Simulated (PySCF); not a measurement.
The aim was a calculation of HFSeZn, singlet, at a GFN2-xTB geometry (such geometries of metal compounds can be far from the true shape) with B3LYP/6-31G, IEF-PCM(water) (PySCF).

Here is a job for PySCF.
```python
from pyscf import gto, scf, dft, solvent

mol = gto.M(
    atom='''
Zn    0.876185   -0.218299    0.368298
F     1.300756   -1.870694    0.216390
Se   -1.088205    0.628341   -0.381113
H    -0.993383    2.021626   -0.038589
''',
    basis='6-31g',
    charge=0,
    spin=0,
    verbose=4,
)

mf = dft.RKS(mol)
mf.xc = 'b3lyp'
mf = mf.PCM()
mf.with_solvent.method = 'IEF-PCM'
mf.with_solvent.eps = 'water'
mf.kernel()
```

What the program printed (banner, timings and long lists left out):

```
level_shift factor = 0
DIIS = <class 'pyscf.scf.diis.CDIIS'>
diis_start_cycle = 1
diis_space = 8
diis_damp = 0
SCF conv_tol = 1e-09
SCF conv_tol_grad = None
SCF max_cycles = 50
direct_scf = True
direct_scf_tol = 1e-13
XC library pyscf.dft.libxc version 7.1.2
    S. Lehtola, C. Steigemann, M. J. T. Oliveira, and M. A. L. Marques,  SoftwareX 7, 1–5 (2018)
XC functionals = b3lyp
    P. J. Stephens, F. J. Devlin, C. F. Chabalowski, and M. J. Frisch,  J. Phys. Chem. 98, 11623 (1994)
radial grids:
    Treutler-Ahlrichs [JCP 102, 346 (1995); DOI:10.1063/1.469408] (M4) radial grids

becke partition: Becke, JCP 88, 2547 (1988); DOI:10.1063/1.454033
pruning grids: <function nwchem_prune>
grids dens level: 3
symmetrized grids: False
atomic radii adjust function: <function treutler_atomic_radii_adjust>
small_rho_cutoff = 0
******** <class 'pyscf.solvent.pcm.PCM'> (In testing) ********

WARN: PCM is an experimental feature. It is still in testing.
Features and APIs may be changed in the future.

lebedev_order = 29 (302 grids per sphere)
eps = water
frozen = False
Set gradient conv threshold to 3.16228e-05
Initial guess from minao.
tot grids = 65136
Traceback (most recent call last):
  File "input.py", line 21, in <module>
  File "<string>", line 2, in kernel
  File "site-packages/pyscf/scf/hf.py", line 2099, in scf
  File "site-packages/pyscf/scf/hf.py", line 132, in kernel
  File "site-packages/pyscf/solvent/_attach_solvent.py", line 88, in get_veff
  File "site-packages/pyscf/solvent/ddcosmo.py", line 764, in kernel
  File "site-packages/pyscf/solvent/pcm.py", line 470, in _get_vind
  File "site-packages/pyscf/solvent/pcm.py", line 433, in build
TypeError: unsupported operand type(s) for -: 'str' and 'float'
```

Problem. Diagnose this run.

Solution. Eps was given the solvent's name. The program stops before any SCF cycle: `TypeError: unsupported operand type(s) for -: 'str' and 'float'`. Mend: 78.3553.
```diff
 mf.with_solvent.method = 'IEF-PCM'
-mf.with_solvent.eps = 'water'
+mf.with_solvent.eps = 78.3553
 mf.kernel()
```
The mended run converges to -4280.82870 Eh.
